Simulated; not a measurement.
Reactions of `CC/C=C\Cl`.

Calculated with an electronic-structure code (gas phase, PBE0-D4/def2-TZVP geometries, no zero-point term in ΔE). CCSD(T)/CBS adds triple-zeta CCSD(T) − MP2 to the extrapolated MP2 energy (def2 sets, frozen cores). This one scheme is used for every species, atoms too. Double bonds are as drawn, so ΔE can hold a change between cis and trans. DFT in def2-TZVPP. Open shells (•) are unrestricted, without spin–orbit coupling. Spin–orbit coupling would lower the free atoms: a little for C, Cl. One conformer a species, not always the lowest.

```tsv
reaction	PBE0-D4 (eV)	HF/CBS(def2) (eV)	CCSD(T)/CBS(def2) (eV)
`CC/C=C\Cl` + HCl → `Cl/C=C\Cl` + ethane	0.33	0.38	0.38
`CC/C=C\Cl` → `C=C(Cl)CC`	-0.06	-0.05	-0.09
`CC/C=C\Cl` → `CC(C)=CCl`	-0.17	-0.11	-0.15
`CC/C=C\Cl` → 4 C• + Cl• + 7 H•	49.72	36.83	49.18
`CC/C=C\Cl` + `CC(C)C` → `CC/C=C\C(C)(C)C` + HCl	-0.05	0.09	-0.16
`CC/C=C\Cl` → `C=CCCCl`	0.10	-0.03	0.04
`CC/C=C\Cl` + CH₄ → `C/C=C\CC` + HCl	-0.07	-0.14	-0.11
`CC/C=C\Cl` → `C=CC(C)Cl`	0.02	-0.07	-0.05
```

Largest T1 diagnostic: 0.010, for `Cl/C=C\Cl`.

Wall-clock times of runs on species here: CCSD(T)/def2-TZVPP single point (12 runs), 0.25 s to 6.7 min each. They ran on 2 to 4 threads of various AMD EPYC, Arm Neoverse and Intel Xeon processors (where recorded), plus one NVIDIA H100 GPU for one of the runs. Some shared hosts and GPUs; development build.
